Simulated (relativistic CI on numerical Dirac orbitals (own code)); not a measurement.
## Energy levels of Ra³⁰⁺

These numbers are calculated, not measured: Dirac-Coulomb-Breit CI, separate exchange-only KLI orbitals for each configuration, QED by a radiative potential, unscaled Slater integrals (own radial code, finite nucleus).

CI space (outside the closed core [Ar] 3d10): 4s²4p⁶4d¹⁰4f¹², 4s²4p⁶4d¹⁰4f¹¹5s, 4s²4p⁶4d⁹4f¹³, 4s²4p⁶4d¹⁰4f¹⁰5s², 4s²4p⁶4d¹⁰4f¹¹5p, 4s²4p⁶4d¹⁰4f¹⁰5s5p, 4s²4p⁶4d⁸4f¹⁴, 4s²4p⁶4d¹⁰4f¹⁰5p², 4s²4p⁶4d¹⁰4f¹¹5d, 4s²4p⁶4d¹⁰4f¹⁰5s5d, 4s²4p⁵4d¹⁰4f¹³, 4s²4p⁶4d⁹4f¹¹5s², 4s²4p⁶4d⁹4f¹²5s, 4s²4p⁶4d¹⁰4f¹¹5f, 4s²4p⁶4d¹⁰4f¹¹6s, 4s4p⁶4d¹⁰4f¹³, 4s²4p⁶4d⁹4f¹²5p, 4s²4p⁴4d¹⁰4f¹⁴, 4s²4p⁶4d⁸4f¹³5s, 4s²4p⁶4d¹⁰4f¹¹6p, 4s²4p⁶4d¹⁰4f¹¹5g, 4s²4p⁶4d¹⁰4f¹¹6d, 4s²4p⁵4d⁹4f¹⁴, 4s²4p⁶4d¹⁰4f¹¹7s, 4s²4p⁶4d⁸4f¹³5d, 4s²4p⁵4d¹⁰4f¹²5s, 4p⁶4d¹⁰4f¹⁴, 4s4p⁶4d⁹4f¹⁴, 4s4p⁶4d¹⁰4f¹²5s, 4s²4p⁴4d¹⁰4f¹³5s, 4s4p⁵4d¹⁰4f¹⁴, 4s4p⁵4d¹⁰4f¹³5s, 4s4p⁶4d¹⁰4f¹²6s. Levels of other configurations are missing.

The lowest level is 4s²4p⁶4d¹⁰4f¹² ³H6, with 96 % of that term; Hund's rules for 4s²4p⁶4d¹⁰4f¹² give ³H with J = 6, in agreement.

```
No.   Configuration  Term  J  E (cm⁻¹)    %  Lifetime (s)
  1  4s²4p⁶4d¹⁰4f¹²    ³H  6         0   96              
  2  4s²4p⁶4d¹⁰4f¹²    ³F  4     11789   60      1.44e+04
  3  4s²4p⁶4d¹⁰4f¹²    ¹D  2     50323   51      1.66e+01
  4  4s²4p⁶4d¹⁰4f¹²    ³H  5     65428  100      1.36e-04
  5  4s²4p⁶4d¹⁰4f¹²    ³F  4     78415   35      3.25e-04
  6  4s²4p⁶4d¹⁰4f¹²    ³F  3     82271  100      1.75e-04
  7  4s²4p⁶4d¹⁰4f¹²    ³P  0    112635   73      4.37e-01
  8  4s²4p⁶4d¹⁰4f¹²    ³P  2    118566   56      2.10e-04
  9  4s²4p⁶4d¹⁰4f¹²    ¹I  6    133510   96      3.65e-04
 10  4s²4p⁶4d¹⁰4f¹²    ³H  4    141490   64      8.81e-05
 11  4s²4p⁶4d¹⁰4f¹²    ³P  1    144507  100      2.55e-04
 12  4s²4p⁶4d¹⁰4f¹²    ¹D  2    181093   49      7.98e-05
 13  4s²4p⁶4d¹⁰4f¹²    ¹S  0    271544   73      3.42e-05
 14     4f¹¹(4I°)5s   ⁵I°  8   1085290   88              
 15     4f¹¹(4I°)5s   ³I°  7   1101227   54      2.78e-06
 16     4f¹¹(2G°)5s   ³G°  5   1121360   42      1.59e-06
 17     4f¹¹(2G°)5s   ³G°  4   1129687   24      6.30e-07
 18     4f¹¹(2H°)5s   ³H°  6   1130355   51      7.28e-07
 19     4f¹¹(2H°)5s   ³H°  5   1138653   29      4.44e-07
 20     4f¹¹(2P°)5s   ³P°  2   1141275   38      2.44e-07
 21     4f¹¹(2D°)5s   ³D°  1   1146661   39      1.66e-07
 22     4f¹¹(4I°)5s   ⁵I°  7   1153769   63      2.42e-05
 23     4f¹¹(4I°)5s   ⁵I°  6   1158637   54      1.31e-05
 24     4f¹¹(2D°)5s   ³D°  3   1173164   52      3.79e-07
 25     4f¹¹(2D°)5s   ³D°  2   1177943   29      5.88e-07
 26     4f¹¹(4F°)5s   ⁵F°  4   1181159   42      1.75e-06
 27     4f¹¹(4F°)5s   ⁵F°  5   1183278   34      2.67e-06
 28     4f¹¹(2F°)5s   ³F°  4   1188519   39      2.66e-06
 29     4f¹¹(4G°)5s   ⁵G°  6   1190030   46      1.95e-05
 30     4f¹¹(4F°)5s   ³F°  3   1196098   32      6.09e-07
 31     4f¹¹(4G°)5s   ⁵G°  5   1196392   31      2.56e-06
 32     4f¹¹(4S°)5s   ⁵S°  2   1197520   45      6.82e-07
 33     4f¹¹(4F°)5s   ³F°  4   1198551   27      1.54e-06
 34     4f¹¹(2G°)5s   ³G°  3   1198758   44      4.68e-07
 35     4f¹¹(2K°)5s   ³K°  8   1203626   74      1.64e-04
 36     4f¹¹(4S°)5s   ³S°  1   1203947   43      3.64e-07
 37     4f¹¹(2K°)5s   ³K°  7   1209215   44      8.70e-07
 38     4f¹¹(4G°)5s   ⁵G°  5   1210197   38      2.83e-06
 39     4f¹¹(4G°)5s   ³G°  4   1219258   33      1.18e-06
 40     4f¹¹(2D°)5s   ³D°  3   1222149   45      7.45e-07
 41     4f¹¹(2P°)5s   ³P°  0   1223666   82      1.73e-07
 42     4f¹¹(2D°)5s   ¹D°  2   1227325   28      3.19e-07
 43     4f¹¹(2P°)5s   ³P°  1   1228387   53      2.18e-07
 44     4f¹¹(2K°)5s   ³K°  6   1232920   39      7.69e-07
 45     4f¹¹(2I°)5s   ³I°  7   1234438   56      7.47e-07
```

Energies count from the lowest computed level; ° marks odd parity; lifetimes are radiative, by E1, M1, E2, M2 decay to levels of this space only; some are left blank where a channel outside the calculation adds to the decay or the decay crosses a small, uncertain gap. Percentages are summed over parent terms; the parents shown are those of the largest component, closed shells are left out there.

The mean weight of the leading LS term, summed over parents, in these 45 levels is 53 %, and that of the leading jj configuration (from the same eigenvectors) 88 %, so jj coupling describes them better and the LS labels are nominal.

At this charge energies of transitions that change n are usually good to better than 1 %, and those within a shell (Δn = 0) to a few per cent. Terms inside the open d or f shell come out 10 to 20 % too wide with unscaled integrals.

LS names give the leading component of a level, which can be under half, so a name can repeat, a term be missing and a line seem to break the LS rules.

Run time: the calculation behind this needed 16 s (wall time) on one thread (processor not recorded).
